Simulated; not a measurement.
Q: Cf XLII, 57 electrons, occupied as [Kr] 4d10 4f10 5d1 (not the ground configuration). All-electron calculation, scalar-relativistic Kohn-Sham, BLYP, spin-polarised, spherical densities, finite nucleus; open shells are filled with parallel spins first (spin-orbit coupling, left out, can overturn this in heavy ions); Fermi nuclear charge, rms radius 5.84 fm (estimated from 0.836 A^(1/3) + 0.57 fm). Program: a radial shooting solver on a logarithmic mesh with Libxc functionals. Some entries of the table are withheld. Estimate them.

orbital,occ.,eigenvalue (eV),<1/r> (bohr^-1),<r> (bohr)
1s down,1,-137091.9,138.0,0.01240
1s up,1,-137091.9,138.0,0.01240
2s up,1,-27549.85,32.59,0.05198
2s down,1,-27549.13,32.59,0.05197
2p up,3,-22650.89,26.22,0.04933
2p down,3,-22650.24,26.22,0.04933
3s up,1,-8240.228,11.97,0.1340
3s down,1,-8233.950,11.98,0.1339
3p up,3,-6896.980,10.20,0.1395
3p down,3,-6890.159,10.21,0.1395
3d up,5,-5847.251,9.389,0.1273
3d down,5,-5841.735,9.395,0.1272
4s up,1,-3227.267,5.382,0.2823
4s down,1,-3217.899,5.376,0.2825
4p up,3,-2773.588,4.697,0.3037
4p down,3,-2764.932,4.691,0.3039
4d up,5,-2366.358,(1),0.3088
4d down,5,-2357.672,(2),0.3091
4f up,7,-1967.401,3.997,0.2908
4f down,3,-1957.355,3.993,0.2912
5d up,1,(3),2.330,0.5876
5d down,0,(4),2.320,0.5899

A: 
(1) 4d up <1/r> (bohr^-1): 4.291
(2) 4d down <1/r> (bohr^-1): 4.285
(3) 5d up eigenvalue (eV): -1310.261
(4) 5d down eigenvalue (eV): -1304.422

Cost: the run behind this took 0.22 s of wall time on one thread (processor not recorded).
